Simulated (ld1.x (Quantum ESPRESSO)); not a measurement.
Lr (Z = 103): PAW pseudisation with PBE, scalar-relativistic reference atom.

* Element: lawrencium (Lr)
* Generator: ld1.x (Quantum ESPRESSO) 7.5
* Type: PAW
* Functional: PBE
* Relativity: scalar-relativistic
* Frozen core: [Xe] 4f14 5d10
* Valence charge: 25
* Reference configuration: 5f14 6s2 6p6 6d0 7s1.5 7p0 (charge +1.5)
* Partial waves: 6s (bound): rcut 1.75, rcutus 2.20 bohr; 7s (bound): rcut 1.75, rcutus 2.20 bohr; 6p (bound): rcut 2.05, rcutus 2.65 bohr; 7p (bound, empty): rcut 2.05, rcutus 2.65 bohr; 6d (bound, empty): rcut 2.65, rcutus 2.80 bohr; 6d channel at 0.5 Ry: rcut 2.65, rcutus 2.80 bohr; 5f (bound): rcut 0.60, rcutus 0.80 bohr; 5f channel at 3.2 Ry: rcut 0.60, rcutus 0.80 bohr
* Local potential: all-electron potential smoothed inside 0.90 bohr (lloc = -1)
* Core correction: Bessel-smoothed model core, default radius (core density twice the valence density)
* Augmentation charge: PSQ, inside the norm-conserving radii

All-electron outer shells of the reference configuration (PBE, scalar-relativistic, ld1.x):

```tsv
shell	level (eV)	outermost node (bohr)	outermost maximum (bohr)
5p	-331.42	0.34	0.58
5d	-170.14	0.36	0.64
6s	-83.23	0.62	1.07
6p	-41.85	0.72	1.32
5f	-23.86	0.35	0.76
7s	-14.80	1.39	2.73
6d	-11.66	0.86	1.97
7p	-8.68	1.81	3.73
```

Question: Is the overlap operator S = 1 + Σ q|β⟩⟨β| positive definite (Bessel basis up to 400 Ry)?

Answer: No: its lowest eigenvalue is -0.883, in the p channel, so the generalised eigenproblem breaks down once the basis is large enough.

Test run stopped at test 1 of 7 (negative rho).

The ghost test of this file was not conclusive. Its overlap operator is not positive definite in a basis up to 400 Ry (lowest eigenvalue s -0.09, p -0.88, d -0.30), so the file is unfit for use: the generalised eigenproblem breaks down once the basis is large enough, and its test numbers describe a broken file.

The run behind this took 1.8 s of wall time on one thread (processor not recorded).
